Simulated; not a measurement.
Basis-set extrapolation for `N#C[SiH2]Cl` (PBE0-D4/def2-TZVP geometry, frozen core, the Gaussian-basis code of the program). Multiplicity 1, RHF reference.

```csv
,def2-TZVPP,def2-QZVPP
HF,-842.026266,-842.051733
MP2 correlation,-0.640500,-0.691629
CCSD(T) correlation,-0.702965,not run
```

Energies in hartree. Use E(X) = E(∞) + A·exp(−7.88·√X) for Hartree–Fock and E(X) = E(∞) + B·X^(−2.97) for correlation, with X = 3 and 4, and add CCSD(T) minus MP2 of the smaller set to the MP2 limit.

**Question.** What is the CCSD(T) energy at the basis-set limit?

**Answer.** HF limit: -842.051733 + (-0.025467) × 0.13774 = -842.05524. MP2 limit: -0.691629 + (-0.051129) × 0.74074 = -0.72950. Higher-order term: -0.702965 − (-0.640500) = -0.06246. Total: -842.84720 hartree, 74.0 kcal/mol below CCSD(T)/def2-TZVPP.

Wall-clock times of runs on this molecule (6 atoms): PBE0-D4/def2-TZVPP single point, 2.1 s; PBE0-D4/def2-TZVP vibrational analysis, 52 s. They ran on 2 threads (processor not recorded). The program was a development build.
